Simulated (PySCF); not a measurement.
**What settings do to a single point of [Ce(MeCOO)]2+**

The sound run of [Ce(MeCOO)]2+ (singlet in the valence; each metal's 4f electrons, 1 of them, lie in its core potential, out of spins and levels) uses PySCF 2.14.0, RKS BP86, Ce lcecp-1-SVP with ECP47, O def2-SVP, C def2-SVP, H def2-SVP; non-relativistic Hamiltonian with scalar-relativistic core potentials where named; density fitting; no spin-orbit coupling, grid (50, 194), threshold 1e-8 Eh and 55 cycles, at the relaxed geometry:

```xyz
8

Ce    0.0178    0.0000   -0.6152
O     1.0932    0.0000    1.3326
O    -1.1065    0.0000    1.3119
C    -0.0160    0.0000    2.0505
C    -0.0280    0.0000    3.5128
H    -1.0585    0.0000    3.9123
H     0.5491   -0.8818    3.8824
H     0.5491    0.8818    3.8824
```

There Ce1 has a Mulliken charge of 1.86 e and the dipole about the centre of mass is 2.54 D. Each run below changes one thing and starts from free metal ions and neutral atoms unless it says otherwise; with 55 cycles, smearing, a level shift and second-order steps follow where DIIS fails, and their cycles count. Energy shifts count from the sound run. On f atoms grids over 110 angular points are at least (60, 302).

```tsv
change	outcome	cycles	energy shift (eV)	largest force component (eV/Å)	charge on Ce1 (e)	dipole about the centre of mass (D)
cycle limit 8	not converged	8	–	–	–	–
```

One further run converged with energy shift (eV) 2.80, largest force component (eV/Å) 5.38, charge on Ce1 (e) 1.92, dipole about the centre of mass (D) 2.96. Which change was it?
A. grid (40, 110)
B. start from the bare core Hamiltonian, limit 69 cycles
C. all coordinates × 1.12

C.

And the other changes listed?


```tsv
change	outcome	cycles	energy shift (eV)	largest force component (eV/Å)	charge on Ce1 (e)	dipole about the centre of mass (D)
grid (40, 110)	converged	12	0.0090	0.26	1.86	2.54
start from the bare core Hamiltonian, limit 69 cycles	converged	23	0.0000	0.02	1.86	2.54
```

Forces carry noise of the integration grid, about 0.01 to 0.03 eV/Å.

An lcecp potential fixes the number of 4f electrons, so in runs with it no electron can move into or out of that shell.

Run times: 6 timed runs behind this (inputs of 8 atoms; 1 unconverged or failed) lasted 2.5 to 34 s of wall time each (median 7.6 s), on 2 threads of Arm Neoverse V1. The hosts were shared, so the times are rough.
